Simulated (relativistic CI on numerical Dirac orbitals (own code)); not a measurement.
Slater and spin-orbit integrals, Es⁴⁵⁺

Method of calculation: Dirac-Coulomb-Breit CI, orbitals from a KLI potential per configuration, a model potential for QED, unscaled Slater integrals (own radial code, finite nucleus).

Slater integrals F^k, G^k are unscaled and averaged over j, outside the closed core [Ar] 3d10 4d10; ζ comes from projecting the Hamiltonian with its Breit term on Σ l·s of the shell.

- 4s2.4p6.4f8: F^2(4f,4f) = 376910, F^4(4f,4f) = 246640, F^6(4f,4f) = 180680, ζ(4f) = 46714 cm⁻¹; <r>(4f) = 0.2808, <r^2>(4f) = 0.08982 (bohr units).
- 4s2.4p6.4f7.5s: F^2(4f,4f) = 379330, F^4(4f,4f) = 248320, F^6(4f,4f) = 181950, ζ(4f) = 47404, G^3(4f,5s) = 51043 cm⁻¹; <r>(4f) = 0.2792, <r^2>(4f) = 0.08882, <r>(5s) = 0.4981, <r^2>(5s) = 0.2772 (bohr units).
- 4s2.4p5.4f9: ζ(4p) = 2.0682e+06, F^2(4f,4f) = 376410, F^4(4f,4f) = 246290, F^6(4f,4f) = 180420, F^2(4p,4f) = 343180, G^2(4p,4f) = 274330, G^4(4p,4f) = 200460, ζ(4f) = 46314 cm⁻¹; <r>(4p) = 0.2937, <r^2>(4p) = 0.09816, <r>(4f) = 0.2811, <r^2>(4f) = 0.09003 (bohr units).

Averages of the first 5 configurations, taken without configuration mixing, which lowers the lowest level and can move excited configurations by several eV; other configurations of the list can lie among them:

| Configuration | Parity | States | Average energy above the lowest level (eV) |
| --- | --- | --- | --- |
| 4s2.4p6.4f8 | even | 3003 | 65.3 |
| 4s2.4p6.4f7.5s | odd | 6864 | 454.5 |
| 4s2.4p5.4f9 | even | 12012 | 952.4 |
| 4s.4p6.4f9 | odd | 4004 | 1402.2 |
| 4p6.4f9.5s | odd | 4004 | 3133.8 |

Time and hardware: the calculation behind this took 1.1 s of wall time on one thread (processor not recorded).
